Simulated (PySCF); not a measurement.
A hydrogen-terminated cluster with one unit changed: Si5H12, surface. Gas-phase values, no solvent. One relaxed conformer stands for each flexible species; it need not be the lowest. Strings in code marks are SMILES.

Calculation: PySCF 2.14.0 with ωB97X-D3(BJ)/def2-TZVP // PBE0-D3(BJ)/def2-SVP. Delta-SCF ions had no search for a lower state. Excitations are Tamm–Dancoff values on a coarser integration grid. The basis has no diffuse functions, so Rydberg states are missing or too high.

```json
[
 {"species": "one H of a SiH3 unit replaced by chloro (`[SiH3][Si]([SiH3])([SiH3])[SiH2]Cl` (Si–Si–Si–Cl torsion 59°))", "HOMO (eV)": "-10.17", "vertical ionisation energy (Delta-SCF) (eV)": "9.79", "T1 excitation (TDA) (eV)": "5.56", "S1 excitation (TDA) (eV)": "?", "S1 oscillator strength": "0.014"},
 {"species": "one H of a SiH3 unit replaced by amino (`N[SiH2][Si]([SiH3])([SiH3])[SiH3]`)", "HOMO (eV)": "?", "vertical ionisation energy (Delta-SCF) (eV)": "9.34", "T1 excitation (TDA) (eV)": "5.56", "S1 excitation (TDA) (eV)": "6.04", "S1 oscillator strength": "0.007"},
 {"species": "one H of a SiH3 unit replaced by mercapto (`[SiH3][Si]([SiH3])([SiH3])[SiH2]S` (Si–Si–Si–S torsion -59°, Si–Si–S–H torsion -180°))", "HOMO (eV)": "-9.95", "vertical ionisation energy (Delta-SCF) (eV)": "9.70", "T1 excitation (TDA) (eV)": "5.63", "S1 excitation (TDA) (eV)": "6.08", "S1 oscillator strength": "?"},
 {"species": "one H of a SiH3 unit replaced by silyl (`[SiH3][SiH2][Si]([SiH3])([SiH3])[SiH3]` (Si–Si–Si–Si torsion 180°))", "HOMO (eV)": "?", "vertical ionisation energy (Delta-SCF) (eV)": "?", "T1 excitation (TDA) (eV)": "5.72", "S1 excitation (TDA) (eV)": "?", "S1 oscillator strength": "?"},
 {"species": "one H of a SiH3 unit replaced by ethynyl (`C#C[SiH2][Si]([SiH3])([SiH3])[SiH3]`)", "HOMO (eV)": "-9.90", "vertical ionisation energy (Delta-SCF) (eV)": "9.53", "T1 excitation (TDA) (eV)": "4.97", "S1 excitation (TDA) (eV)": "5.86", "S1 oscillator strength": "?"},
 {"species": "one H of a SiH3 unit replaced by cyano (`N#C[SiH2][Si]([SiH3])([SiH3])[SiH3]`)", "HOMO (eV)": "-10.53", "vertical ionisation energy (Delta-SCF) (eV)": "10.10", "T1 excitation (TDA) (eV)": "5.73", "S1 excitation (TDA) (eV)": "6.58", "S1 oscillator strength": "0.003"},
 {"species": "one H of a SiH3 unit replaced by bromo (`[SiH3][Si]([SiH2]Br)([SiH3])[SiH3]` (Si–Si–Si–Br torsion 59°))", "HOMO (eV)": "?", "vertical ionisation energy (Delta-SCF) (eV)": "9.69", "T1 excitation (TDA) (eV)": "5.40", "S1 excitation (TDA) (eV)": "6.00", "S1 oscillator strength": "0.036"},
 {"species": "one H of a SiH3 unit replaced by boryl (`B[SiH2][Si]([SiH3])([SiH3])[SiH3]`)", "HOMO (eV)": "-9.76", "vertical ionisation energy (Delta-SCF) (eV)": "9.33", "T1 excitation (TDA) (eV)": "?", "S1 excitation (TDA) (eV)": "4.24", "S1 oscillator strength": "0.089"}
]
```

Q: Some entries are withheld; supply them.

A: 
- one H of a SiH3 unit replaced by chloro (`[SiH3][Si]([SiH3])([SiH3])[SiH2]Cl` (Si–Si–Si–Cl torsion 59°)), S1 excitation (TDA) (eV): 6.18
- one H of a SiH3 unit replaced by amino (`N[SiH2][Si]([SiH3])([SiH3])[SiH3]`), HOMO (eV): -9.71
- one H of a SiH3 unit replaced by mercapto (`[SiH3][Si]([SiH3])([SiH3])[SiH2]S` (Si–Si–Si–S torsion -59°, Si–Si–S–H torsion -180°)), S1 oscillator strength: 0.000
- one H of a SiH3 unit replaced by silyl (`[SiH3][SiH2][Si]([SiH3])([SiH3])[SiH3]` (Si–Si–Si–Si torsion 180°)), HOMO (eV): -9.88
- one H of a SiH3 unit replaced by silyl (`[SiH3][SiH2][Si]([SiH3])([SiH3])[SiH3]` (Si–Si–Si–Si torsion 180°)), vertical ionisation energy (Delta-SCF) (eV): 9.45
- one H of a SiH3 unit replaced by silyl (`[SiH3][SiH2][Si]([SiH3])([SiH3])[SiH3]` (Si–Si–Si–Si torsion 180°)), S1 excitation (TDA) (eV): 6.51
- one H of a SiH3 unit replaced by silyl (`[SiH3][SiH2][Si]([SiH3])([SiH3])[SiH3]` (Si–Si–Si–Si torsion 180°)), S1 oscillator strength: 0.000
- one H of a SiH3 unit replaced by ethynyl (`C#C[SiH2][Si]([SiH3])([SiH3])[SiH3]`), S1 oscillator strength: 0.002
- one H of a SiH3 unit replaced by bromo (`[SiH3][Si]([SiH2]Br)([SiH3])[SiH3]` (Si–Si–Si–Br torsion 59°)), HOMO (eV): -10.02
- one H of a SiH3 unit replaced by boryl (`B[SiH2][Si]([SiH3])([SiH3])[SiH3]`), T1 excitation (TDA) (eV): 3.43
